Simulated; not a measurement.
PBE against PBE0 for ClH5OSi2 (SMILES O[Si@@H]([SiH3])Cl), multiplicity 1. Each level is taken at its own relaxed geometries (where no basis is named, def2-TZVP; correlated levels with the program's default frozen cores; DFT functionals carry a dispersion term only where D3 is named).

The structure compared is the lowest at PBE0 among those that both levels reach and that pass the checks made (modes over 15 cm⁻¹, clear bonding, no singlet with degenerate open orbitals and, where defined, T1 under 0.022 for singlets or 0.03 for open shells and <S²> within 0.1 of the pure value). Its geometry at PBE0:

```xyz
9

O      1.6920     0.6710    -0.6436
Si     0.7593    -0.3363     0.2529
Si    -1.4604     0.3437    -0.0169
Cl     0.9529    -2.2863    -0.4087
H      2.6414     0.5330    -0.6433
H      1.2197    -0.3712     1.6657
H     -1.8373     0.2651    -1.4516
H     -2.3361    -0.5579     0.7771
H     -1.6315     1.7390     0.4685
```
Charge 0, spin multiplicity 1.

```
quantity                                                                                                                        PBE   PBE0    MP2  PBE − PBE0
----------------------------------------------------------------------------------------------------------------------------  -----  -----  -----  ----------
O[Si@@H]([SiH3])Cl (C1) above O[Si@@H]([SiH3])Cl (C1) [another conformation, H–O–Si–Si torsions 57° against 180°] (kcal/mol)   -0.1    0.1    0.3        -0.2
mean Cl–Si bond (Å)                                                                                                           2.085  2.068  2.068      +0.017
mean O–H bond (Å)                                                                                                             0.971  0.959  0.964      +0.011
mean O–Si bond (Å)                                                                                                            1.659  1.640  1.645      +0.019
mean Si–H bond (Å)                                                                                                            1.496  1.486  1.479      +0.009
mean Si–Si bond (Å)                                                                                                           2.347  2.337  2.341      +0.010
highest mode (cm⁻¹)                                                                                                            3741   3904   3855        -162
harmonic zero-point energy (kcal/mol)                                                                                         30.06  31.11  31.75       -1.06
```

Energy differences are electronic, without zero-point terms. The ab initio and DFT runs are restricted. MP2 started from a stationary point reached with PBE0/def2-TZVP. Only some starts were tried; other isomers or loose complexes may lie lower. Modes are matched by rank, not by symmetry. 

PBE0 is itself an approximate functional, so these are differences between two approximations. Differences are taken before rounding.
Bonds are judged by distance (1.2 times the sum of covalent radii, 1.32 for bridging hydrogen, 1.5 where pieces are held stiffly; atoms across a flat four-ring of two O, N, S or halogen bridges, and doubly bridged s-block atoms, are not joined).
